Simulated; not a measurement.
Ligand exchange: C3H5Br + Sn(CH3)(SH) → C3H6S + Sn(CH3)Br

Species: C3H5Br (allyl bromide) `C=CCBr`, singlet; Sn(CH3)(SH), singlet; C3H6S (allyl mercaptan) `C=CCS`, singlet; Sn(CH3)Br, singlet. The partners trade Br for SH: C–Br and Sn–SH bonds give way to C–SH and Sn–Br.

Shapes, held fixed at every level: PBE0-D4/def2-TZVP. Flexible molecules stand in one conformer, not always the lowest. Programs: an electronic-structure code. The zero-point and thermal change to 298 K, harmonic and unscaled (PBE0-D4/def2-TZVP), is +0.7 kJ/mol.

| level | kind | ΔH(298 K) (kJ/mol) | less CCSD(T)/def2-TZVPP |
| --- | --- | --- | --- |
| HF/def2-SVP | Hartree–Fock | -56.0 | -17.8 |
| SPW92/def2-TZVPP | LDA | -37.7 | +0.5 |
| PBE-D4/def2-TZVPP | GGA | -37.8 | +0.4 |
| B3LYP-D4/def2-TZVPP | global hybrid | -42.0 | -3.8 |
| MP2/def2-TZVPP | perturbation theory | -38.8 | -0.6 |
| CCSD/def2-TZVPP | coupled cluster or CI | -41.6 | -3.4 |
| CCSD(T)/def2-TZVPP | coupled cluster or CI | -38.2 | 0.0 |

The highest level, CCSD(T)/def2-TZVPP, gives ΔH(298 K) = -38.2 kJ/mol; the levels span -56.0 to -37.7. The column of differences is taken from that level and isn't an error. No measured value is set beside it here. For atoms past krypton def2 sets carry core potentials with scalar relativity. Relativity is left out for Br unless named. Correlated rows may include outer-core shells of Br, Sn, which these sets cover unevenly.

Cost: 24 timed runs behind this (inputs of 6 to 10 atoms) took 0.7 to 87 s of wall time each (median 2.6 s), on 2 to 4 threads of Intel Xeon Platinum 8488C (where recorded). For example: PBE-D4/def2-TZVPP single point (4 runs), 1.3 to 1.9 s each; PBE0-D4/def2-TZVP vibrational analysis (4 runs), 50 to 87 s each. Each time covers all that its run computed. Some hosts were shared with other jobs. The program was a development build.
